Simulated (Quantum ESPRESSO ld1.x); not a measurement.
Results of a calculation; reference values are marked as such.
The americium ion Am8+, 87 electrons, occupied as [Hg] 5f3 6p4.

Level of theory: scalar-relativistic Kohn-Sham, LDA (Slater exchange, VWN5 correlation), spin-polarised, spherical densities, point nucleus; open shells are filled with parallel spins first (ld1.x of Quantum ESPRESSO 7.5).

Energy parts (hartree):
total: -30360.463
kinetic: 36277.257
electron-nucleus: -77026.770
Hartree: 10870.400
exchange-correlation: -481.351

Orbitals (lengths in bohr, moments of r in powers of bohr; <r^-3> diverges for s and p1/2; r(max) is where P^2 peaks):
orbital  occ.  eigenvalue (hartree)       <r^4>      <r>  r(max)  <r^-3>
1s up       1              -4618.93   1.642e-07  0.01299  0.0076       -
1s down     1              -4618.92   1.642e-07  0.01299  0.0076       -
2s up       1              -877.902  0.00002215  0.05455   0.046       -
2s down     1              -877.898  0.00002215  0.05455   0.046       -
2p up       3              -721.124  0.00002091  0.05133   0.040   54520
2p down     3              -721.119  0.00002091  0.05133   0.040   54520
3s up       1              -227.191   0.0007805   0.1409   0.130       -
3s down     1              -227.172   0.0007805   0.1409   0.130       -
3p up       3              -184.050   0.0009563   0.1459   0.134   13390
3p down     3              -184.031   0.0009562   0.1459   0.134   13390
3d up       5              -148.611   0.0007410   0.1329   0.110    1443
3d down     5              -148.594   0.0007409   0.1329   0.110    1444
4s up       1              -62.1480     0.01551   0.3039   0.289       -
4s down     1              -62.1317     0.01551   0.3039   0.289       -
4p up       3              -48.0795     0.02195   0.3290   0.310    3587
4p down     3              -48.0636     0.02193   0.3290   0.310    3586
4d up       5              -34.6233     0.02726   0.3406   0.313   354.7
4d down     5              -34.6060     0.02722   0.3406   0.313   354.7
4f up       7              -20.5915     0.02964   0.3336   0.271   80.46
4f down     7              -20.5694     0.02955   0.3335   0.271   80.49
5s up       1              -17.3247      0.2636   0.6238   0.593       -
5s down     1              -17.2613      0.2620   0.6229   0.593       -
5p up       3              -12.8673      0.4331   0.7023   0.664   896.6
5p down     3              -12.7902      0.4294   0.7009   0.664   901.5
5d up       5              -8.34705      0.8122   0.8097   0.742   74.72
5d down     5              -8.25417      0.8019   0.8071   0.742   75.38
6s up       1              -5.75873       4.530    1.280    1.22       -
6s down     1              -5.63209       4.578    1.282    1.22       -
6p up       3              -4.47829       8.234    1.485    1.41   204.0
6p down     1              -4.35983       8.487    1.495    1.41   200.6
5f up       3              -4.11470       2.798    1.065   0.907   10.36
5f down     0              -4.00120       2.806    1.062   0.899   10.50

The highest occupied level is 5f up at -111.97 eV. The density falls to 0.001 e/bohr^3 at r = 2.88 bohr. Summed over all electrons, <r^2> = 33.49 bohr^2, which gives a Langevin (diamagnetic) susceptibility term of -26.5 x 10^-6 cm^3/mol. For comparison, the ionisation energy in NIST's Atomic Spectra Database is 125 eV (theoretical). In exact Kohn-Sham theory the highest level is minus the ionisation energy; the functional's error, spin-orbit coupling or QED terms that a run lacks, the filling of open shells and the uncertainty of a tabulated value can all part the two. Spin moment in Bohr magnetons: 5.

Beside tabulated values, note that scalar-relativistic runs lack spin-orbit coupling.

The calculation behind this took 0.94 s on one thread (processor not recorded).
